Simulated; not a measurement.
Computed with an electronic-structure code on PBE0-D4/def2-TZVP structures; ΔE is electronic, products minus reactants. CBS: MP2 limit from def2 TZ/QZ plus the TZ coupled-cluster correction, frozen cores. DFT in def2-TZVPP. B3LYP here is the variant with VWN-RPA as its local correlation; programs differ in this. Each species was taken in one conformer, which may not be the lowest.

Reaction (substitution at a C–C bond): `FCCC[SiH3]` + `NCF` → `FCNC[SiH3]` + `CCF`

`FCCC[SiH3]`:

```xyz
14

F     0.190    0.351   -2.629
C    -0.465   -0.633   -1.905
C     0.050   -0.670   -0.488
C    -0.190    0.629    0.274
Si    0.497    0.613    2.020
H    -0.293   -1.585   -2.416
H    -1.535   -0.401   -1.932
H     1.120   -0.906   -0.514
H    -0.440   -1.510    0.019
H     0.263    1.464   -0.268
H    -1.264    0.843    0.327
H     1.967    0.380    1.995
H    -0.130   -0.482    2.812
H     0.230    1.906    2.705
```

`NCF`:

Cartesian coordinates in Å:
```
N -0.573 0.505 0.463
C 0.146 -0.473 -0.239
F 1.395 -0.029 -0.707
H -0.102 0.810 1.303
H -0.806 1.306 -0.107
H 0.351 -1.328 0.408
H -0.412 -0.791 -1.121
```

`FCNC[SiH3]`:

Cartesian coordinates in Å:
```
F -2.185 1.249 -0.986
C -0.935 0.908 -1.535
N 0.039 0.625 -0.570
C -0.214 -0.517 0.295
Si 1.260 -0.861 1.415
H -1.113 0.028 -2.159
H -0.626 1.759 -2.145
H 0.304 1.450 -0.050
H -0.365 -1.401 -0.335
H -1.127 -0.409 0.898
H 0.912 -1.928 2.390
H 1.609 0.379 2.163
H 2.441 -1.283 0.619
```

`CCF`:

Z-matrix (Å, degrees):
```
C
C 1 1.504
H 1 1.092 2 110.8
H 1 1.093 2 109.9 3 119.7
H 1 1.091 2 110.8 3 -120.6
F 2 1.386 1 110.1 3 60.3
H 2 1.094 1 111.6 3 179.4
H 2 1.094 1 111.6 3 -58.8
```

```json
{"level": "PBE-D4", "ΔE (kJ/mol)": "31.8"}
{"level": "r2SCAN-D4", "ΔE (kJ/mol)": "33.4"}
{"level": "PBE0-D4", "ΔE (kJ/mol)": "33.9"}
{"level": "ωB97M-V", "ΔE (kJ/mol)": "34.1"}
{"level": "PBE", "ΔE (kJ/mol)": "31.2"}
{"level": "PBE0", "ΔE (kJ/mol)": "33.3"}
{"level": "B3LYP", "ΔE (kJ/mol)": "29.4"}
{"level": "SCS-MP2/def2-QZVPP", "ΔE (kJ/mol)": "35.1"}
```

Problem. What does CCSD(T)/CBS give? (Best estimate.)

Solution. Computed: +35.5 kJ/mol. The listed levels differ from it by -3.7, -2.1, -1.6, -1.4, -4.3, -2.2, -6.1, -0.4 kJ/mol.

Largest T1 diagnostic among the species: 0.011.

In def2-TZVPP, CCSD(T) changes the Hartree–Fock value by +4.1 kJ/mol (the triples alone add +0.1 kJ/mol) and MP2 changes it by +6.4 kJ/mol.

CCSD(T)/CBS has its own doubt, a few kJ/mol and more with outer-core shells, so smaller differences from it don't rank the levels.

Wall-clock times of runs on species here (7 to 14 atoms): PBE-D4/def2-TZVPP single point (4 runs), 1.1 to 2.9 s each; r2SCAN-D4/def2-TZVPP single point (4 runs), 1.9 to 6 s each; B97M-V/def2-TZVPP single point (3 runs), 4 to 17 s each; MP2/def2-QZVPP single point (4 runs), 6 to 33 s each; PBE0-D4/def2-TZVP relaxation (4 runs), 8 to 27 s each; CCSD(T)/def2-TZVPP single point (4 runs), 9.5 s to 5 min each. They ran on 2 to 4 threads of Arm Neoverse V2 (where recorded). Some hosts were shared, so the times are rough. The program was a development build.
